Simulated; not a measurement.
Species: the platinum ion Pt3+. Configuration: [Kr] 4d10 4f14 5s2 5p4 5d9 (not the ground configuration). Method: Dirac Kohn-Sham, PBEsol, spin-unpolarised, spherical densities, finite nucleus; open shells are shared between the two j in proportion to 2j + 1; Fermi nuclear charge, rms radius 5.427 fm; computed with a radial shooting solver on a logarithmic mesh with Libxc functionals.

Spin-orbit splittings of the eigenvalues, e(l+1/2) - e(l-1/2), with zeta = 2 splitting/(2l+1) and mean radii in bohr:

| shell | occ. | splitting (eV) | zeta (eV) | <r> j=l-1/2 | <r> j=l+1/2 |
|---|---|---|---|---|---|
| 2p | 6 | 1728 | 1152 | 0.05907 | 0.06750 |
| 3p | 6 | 379.8 | 253.2 | 0.1768 | 0.1923 |
| 3d | 10 | 81.90 | 32.76 | 0.1676 | 0.1724 |
| 4p | 6 | 90.56 | 60.37 | 0.4179 | 0.4518 |
| 4d | 10 | 16.85 | 6.742 | 0.4616 | 0.4728 |
| 4f | 14 | 3.473 | 0.9923 | 0.5101 | 0.5172 |
| 5p | 4 | 15.68 | 10.45 | 1.018 | 1.109 |
| 5d | 9 | 1.771 | 0.7085 | 1.424 | 1.466 |

Run time: the run behind this took 0.22 s (wall time) on one thread of Arm Neoverse N1. The host was shared with other jobs.
